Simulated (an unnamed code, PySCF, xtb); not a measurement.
Energy difference R1 → P1, each structure at its B3LYP-D3(BJ)/def2-TZVP stationary point, reached from a drawn start; harmonic modes at that level show minima.
R1, FGe2H7O (SMILES F.[GeH3][O][GeH3]) (charge 0, multiplicity 1):
```xyz
11

O      0.10702    -0.23676    -0.16400
Ge    -1.60173    -0.36197     0.39883
H     -2.09348    -1.70906    -0.13404
H     -2.37738     0.82824    -0.19140
H     -1.59368    -0.29933     1.93592
Ge     1.26159     1.11656     0.13220
H      0.65283     2.39248    -0.47443
H      2.55450     0.69037    -0.56587
H      1.42990     1.26311     1.65431
H      0.66582    -1.47676    -1.03821
F      0.99462    -2.20687    -1.55360
```
P1, FGe2H7O (SMILES [F][GeH3].[OH][GeH3]) (charge 0, multiplicity 1):
```xyz
11

Ge    -1.49292    -0.70008     1.48877
H     -0.97384    -1.66508     0.42000
H     -2.53769     0.29241     0.97669
H     -1.92618    -1.41872     2.77419
F     -0.09557     0.26911     1.98707
Ge     1.40086     0.37598    -1.61652
H      2.73392     1.12982    -1.44345
H      0.89633     0.45187    -3.06249
H      1.56269    -1.08883    -1.15959
O      0.11385     1.17025    -0.65478
H      0.31854     1.18317     0.29010
```

P less R. No zero-point or thermal terms; no spin–orbit coupling. One arrangement of each flexible species, with no search for the lowest. No counterpoise correction.

Codes used: the unnamed code with Gaussian orbitals; PySCF for the D3/D4 terms; xtb for the GFN methods. All values are computed, each at the level named.

Problem. One of these levels gives -2.8 kJ/mol for the reaction energy. Name it.
A) GFN2-xTB
B) B3LYP-D3(BJ)/def2-TZVPPD
C) r2SCAN-D4/def2-TZVPPD
D) SVWN5/def2-TZVPPD

Solution. B, B3LYP-D3(BJ)/def2-TZVPPD. The others give -90.7 (GFN2-xTB), 7.9 (SVWN5/def2-TZVPPD), -5.4 (r2SCAN-D4/def2-TZVPPD)
